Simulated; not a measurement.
Effect of the nuclear size on neutral radium, [Rn] 7s2. Calculated with a radial shooting solver on a logarithmic mesh with Libxc functionals: Dirac Kohn-Sham, exchange-only LDA, spin-unpolarised, spherical densities, finite nucleus; Fermi nuclear charge, rms radius 5.7211 fm. The rms radius is varied about that value; shifts are against it.

rms radius (fm)  total energy shift (eV)  density at nucleus (e/bohr^3)  1s1/2 shift (meV)  2s1/2 shift (meV)  5p1/2 shift (meV)  6s1/2 shift (meV)  6p1/2 shift (meV)  7s1/2 shift (meV)  7p1/2 (empty) shift (meV)
5.0575                             -53.4                      4.702e+06             -20900              -3380              0.505              -7.47               1.20             -0.344                      0.344
5.3607                             -29.4                      4.564e+06             -11500              -1860              0.276              -4.11              0.661             -0.189                      0.189
5.7211                                 0                      4.415e+06              0.000              0.000              0.000              0.000              0.000              0.000                      0.000
5.9557                              19.6                      4.326e+06               7700               1240             -0.182               2.75             -0.441              0.126                     -0.126
7.0083                               112                       3.98e+06              44100               7110              -1.01               15.7              -2.52              0.723                     -0.723

Slopes of the eigenvalues against <r^2> in GHz/fm^2, as finite differences over the two radii next to the reference (eigenvalue slopes, not the field-shift constants of lines): 1s1/2 691000, 2s1/2 111000, 5p1/2 -16.4, 6s1/2 246, 6p1/2 -39.6, 7s1/2 11.3, 7p1/2 (empty) -11.3.

Cost: 5 timed runs behind this needed 0.13 to 0.15 s of wall time each (median 0.13 s), on one thread (processor not recorded).
